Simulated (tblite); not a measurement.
Input of a run (GFN2-xTB geometry optimisation, gas phase (tblite 0.8.0)), started from a force field or distance geometry:
```
{"job": {"kind": "relax", "xc": "GFN2-xTB", "basis": "xTB"}, "charge": 0, "multiplicity": 2}
C      0.244300     2.524700    -0.393300
C      0.210700     1.387300     0.033100
C      0.180300     0.000500     0.554800
C     -1.224400    -0.507300     0.671700
C     -2.005000    -0.548900    -0.608300
N      0.909500    -0.836100    -0.356900
C      2.348300    -0.593300    -0.144200
H      0.242600     3.522000    -0.772100
H      0.627000    -0.034300     1.566900
H     -1.804800     0.057700     1.444200
H     -1.133800    -1.584400     1.010100
H     -1.921000    -1.569900    -1.039800
H     -1.691600     0.197700    -1.336900
H     -3.080300    -0.419500    -0.325500
H      2.516100    -0.355300     0.931900
H      2.894200    -1.495900    -0.461600
H      2.681000     0.267000    -0.784100
```

Output (eV, eV/Å):
```
step      E/eV     max force
  0    -563.21917    2.510
  1    -563.38735    3.404
  2    -563.35596    4.000
  3    -563.49372    0.587
  4    -563.51496    0.404
  5    -563.55496    0.692
  6    -563.57244    0.454
  7    -563.58646    0.218
  8    -563.59332    0.230
  9    -563.59967    0.229
 10    -563.60459    0.164
 11    -563.60897    0.134
 12    -563.61229    0.139
 13    -563.61493    0.149
 14    -563.61715    0.145
 15    -563.61913    0.128
 16    -563.62092    0.099
 17    -563.62256    0.095
 18    -563.62411    0.107
 19    -563.62589    0.138
 20    -563.62843    0.163
 21    -563.63245    0.179
 22    -563.63870    0.237
 23    -563.64740    0.254
 24    -563.65757    0.266
 25    -563.66617    0.191
 26    -563.67050    0.154
 27    -563.67224    0.172
 28    -563.67471    0.162
 29    -563.67657    0.126
 30    -563.67879    0.101
 31    -563.68082    0.103
 32    -563.68280    0.095
 33    -563.68446    0.085
 34    -563.68625    0.113
 35    -563.68818    0.122
 36    -563.68967    0.082
 37    -563.69040    0.061
 38    -563.69090    0.054
 39    -563.69137    0.052
 40    -563.69260    0.053
 41    -563.69302    0.049
 42    -563.69346    0.045
 43    -563.69386    0.047
 44    -563.69461    0.064
 45    -563.69549    0.076
 46    -563.69639    0.076
 47    -563.69718    0.071
 48    -563.69795    0.057
 49    -563.69866    0.051
 50    -563.69919    0.045
 51    -563.69953    0.039
 52    -563.69976    0.037
 53    -563.69998    0.030
 54    -563.70019    0.027
 55    -563.70034    0.038
 56    -563.70045    0.021
 57    -563.70053    0.018
 58    -563.70059    0.015
 59    -563.70065    0.018
 60    -563.70074    0.024
 61    -563.70090    0.032
 62    -563.70114    0.035
 63    -563.70142    0.036
 64    -563.70168    0.038
 65    -563.70191    0.031
 66    -563.70208    0.026
 67    -563.70219    0.018
 68    -563.70224    0.014
 69    -563.70227    0.012
 70    -563.70231    0.013
 71    -563.70234    0.014
 72    -563.70237    0.011
 73    -563.70239    0.013
 74    -563.70241    0.014
 75    -563.70244    0.015
 76    -563.70250    0.021
 77    -563.70258    0.024
 78    -563.70266    0.024
 79    -563.70276    0.029
 80    -563.70292    0.038
 81    -563.70317    0.044
 82    -563.70352    0.042
 83    -563.70389    0.032
 84    -563.70418    0.036
 85    -563.70441    0.033
 86    -563.70466    0.033
 87    -563.70481    0.047
 88    -563.70489    0.048
 89    -563.70506    0.018
 90    -563.70511    0.018
 91    -563.70520    0.020
 92    -563.70525    0.019
 93    -563.70532    0.014
 94    -563.70536    0.012
 95    -563.70538    0.013
 96    -563.70541    0.013
 97    -563.70547    0.017
 98    -563.70554    0.019
 99    -563.70563    0.019
100    -563.70570    0.021
101    -563.70578    0.022
102    -563.70585    0.022
103    -563.70587    0.042
104    -563.70599    0.028
105    -563.70603    0.017
106    -563.70608    0.026
107    -563.70610    0.051
108    -563.70616    0.025
109    -563.70636    0.070
110    -563.70654    0.091
111    -563.70670    0.070
112    -563.70687    0.044
113    -563.70713    0.094
114    -563.70740    0.170
115    -563.70788    0.146
116    -563.70850    0.059
117    -563.70906    0.074
118    -563.70970    0.151
119    -563.71064    0.206
120    -563.71165    0.147
121    -563.71207    0.138
122    -563.71379    0.102
123    -563.71462    0.170
124    -563.71636    0.122
125    -563.71832    0.145
126    -563.72226    0.108
127    -563.72012    0.469
128    -563.72569    0.109
129    -563.72739    0.076
130    -563.72948    0.315
131    -563.73229    0.093
132    -563.73369    0.077
133    -563.73433    0.314
134    -563.73692    0.097
135    -563.73783    0.078
136    -563.73925    0.295
137    -563.74119    0.058
138    -563.74220    0.060
139    -563.74385    0.259
140    -563.74547    0.075
141    -563.74669    0.064
142    -563.74344    0.532
143    -563.74933    0.095
144    -563.75078    0.062
145    -563.74540    0.626
146    -563.75294    0.056
147    -563.75413    0.048
148    -563.74754    0.665
149    -563.75607    0.057
150    -563.75708    0.059
151    -563.75734    0.341
152    -563.75926    0.061
153    -563.75987    0.057
154    -563.76106    0.061
155    -563.76138    0.033
156    -563.76165    0.065
157    -563.76186    0.079
158    -563.76206    0.058
159    -563.76219    0.035
160    -563.76230    0.023
161    -563.76249    0.022
162    -563.76270    0.032
163    -563.76291    0.033
164    -563.76309    0.042
165    -563.76329    0.044
166    -563.76354    0.062
167    -563.76383    0.065
168    -563.76415    0.054
169    -563.76445    0.030
170    -563.76471    0.032
171    -563.76490    0.037
172    -563.76506    0.032
173    -563.76522    0.028
174    -563.76540    0.029
175    -563.76558    0.028
176    -563.76575    0.038
177    -563.76593    0.040
178    -563.76613    0.039
179    -563.76628    0.025
180    -563.76637    0.021
181    -563.76644    0.024
182    -563.76648    0.017
183    -563.76651    0.017
184    -563.76652    0.010
185    -563.76654    0.009
```

Question: Summarise the run.

Answer: The energy falls by 0.547 eV over 185 L-BFGS steps, the largest force on an atom goes from 2.51 to 0.009 eV/Å, and the atoms move by 0.636 Å rms after alignment. The bond that changes most is N6–C7 (ends: nitrogen bonded to 2 C; carbon bonded to N and 3 H), which shortens by 0.070 Å. Bonds longer at the end by more than 0.005 Å: 2 of 16; shorter: 12. Among the angles that change most is C3–N6–C7, from 107.9° to 118.3°. Among the dihedrals that turn most is C2–C3–N6–C7, from 76° to 3°. The energy rose by more than 1e-5 eV at steps 2, 127, 142, 145 and 148. The first step brought 31 % of the lowering.

Question: What are the final bond lengths?

Answer: C1≡C2 1.198 Å, C2–C3 1.457 Å, C3–C4 1.554 Å, C4–C5 1.522 Å, C3–N6 1.414 Å, N6–C7 1.404 Å, C1–H8 1.050 Å, C3–H9 1.107 Å, C4–H10 1.092 Å, C4–H11 1.090 Å, C5–H12 1.088 Å, C5–H13 1.088 Å, C5–H14 1.088 Å, C7–H15 1.101 Å, C7–H16 1.090 Å, C7–H17 1.102 Å. Numbering counts from 1 in the input's order; the species is `C#C[C@@H](CC)[N]C` [radical].

On an Intel Xeon at 2.70 GHz with one thread, no GPU (shared host), this took 1.2 s.

Its GFN2-xTB frequencies are all real (lowest 57 cm⁻¹). 3 starts were optimised and ended at 0.00, 1.23 and 1.42 kcal/mol (GFN2-xTB); the lowest of these is shown.

One conformer stands for the species.

These are computed values.
